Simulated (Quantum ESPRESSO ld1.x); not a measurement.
Problem. Md51+, configuration [Kr] 4d10 4f4. Method: Dirac Kohn-Sham, relativistic LDA (MacDonald-Vosko exchange, VWN5 correlation), spin-unpolarised, spherical densities, point nucleus; open shells fill j = l - 1/2 first; computed with ld1.x of Quantum ESPRESSO 7.5. Some entries of the table are withheld. Estimate them.

orbital  occ.  eigenvalue (eV)  <1/r> (bohr^-1)  <r> (bohr)
1s1/2       2              (1)            147.2     0.01184
2s1/2       2       -30541.304            38.01     0.04878
2p1/2       2       -29599.466            37.75         (2)
2p3/2       4       -23534.786            25.33         (3)
3s1/2       2        -9694.967            13.71      0.1271
3p1/2       2        -9276.879              (4)      0.1187
3p3/2       4        -7824.985              (5)      0.1387
3d3/2       4        -7206.454            10.15      0.1188
3d5/2       6        -6927.423            9.558      0.1245
4s1/2       2        -4147.472            6.198      0.2633
4p1/2       2        -3957.335            6.087      0.2589
4p3/2       4        -3507.549            4.948      0.2912
4d3/2       4        -3223.123            4.818      0.2795
4d5/2       6        -3138.037            4.609      0.2881
4f5/2       4              (6)            4.423         (7)
4f7/2       0              (8)            4.346         (9)

Solution. 
(1) 1s1/2 eigenvalue (eV): -147453.818
(2) 2p1/2 <r> (bohr): 0.03898
(3) 2p3/2 <r> (bohr): 0.05046
(4) 3p1/2 <1/r> (bohr^-1): 13.56
(5) 3p3/2 <1/r> (bohr^-1): 10.26
(6) 4f5/2 eigenvalue (eV): -2787.236
(7) 4f5/2 <r> (bohr): 0.2611
(8) 4f7/2 eigenvalue (eV): -2760.804
(9) 4f7/2 <r> (bohr): 0.2649

Time and hardware: the calculation behind this took 0.8 s (wall time) on one thread of Intel Xeon at 2.6 GHz. The host was shared, so the time is rough.
